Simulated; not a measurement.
Values are calculated unless marked as measured or tabulated.
All-electron atom: Mg2+ in [Ne].

Code: a radial shooting solver on a logarithmic mesh with Libxc functionals. Model: non-relativistic Kohn-Sham, exchange-only PBE, spin-unpolarised, spherical densities, point nucleus.

Energy parts (eV):
| part | energy |
|---|---|
| total | -5407.944 |
| kinetic | 5407.944 |
| electron-nucleus | -12779.153 |
| Hartree | 2386.031 |
| exchange | -422.767 |

Orbitals (lengths in bohr, moments of r in powers of bohr):
| orbital | occ. | eigenvalue (eV) | <r^4> |
|---|---|---|---|
| 1s | 2 | -1277.162 | 0.001383 |
| 2s | 2 | -98.2645 | 0.6563 |
| 2p | 6 | -65.4737 | 0.8542 |

The highest occupied level is 2p at -65.474 eV. Summed over all electrons, <r^2> = 4.837 bohr^2, which gives a Langevin (diamagnetic) susceptibility term of -3.83 x 10^-6 cm^3/mol. For comparison, the ionisation energy in NIST's Atomic Spectra Database is 80.144 eV (measured). In exact Kohn-Sham theory the highest level is minus the ionisation energy, but local and semilocal functionals leave it too shallow, through self-interaction and a potential that decays too fast; potentials with the right tail come closer. The electron density at the nucleus is 1094 e/bohr^3.

Cost: the run behind this took 0.02 s on one thread (processor not recorded).
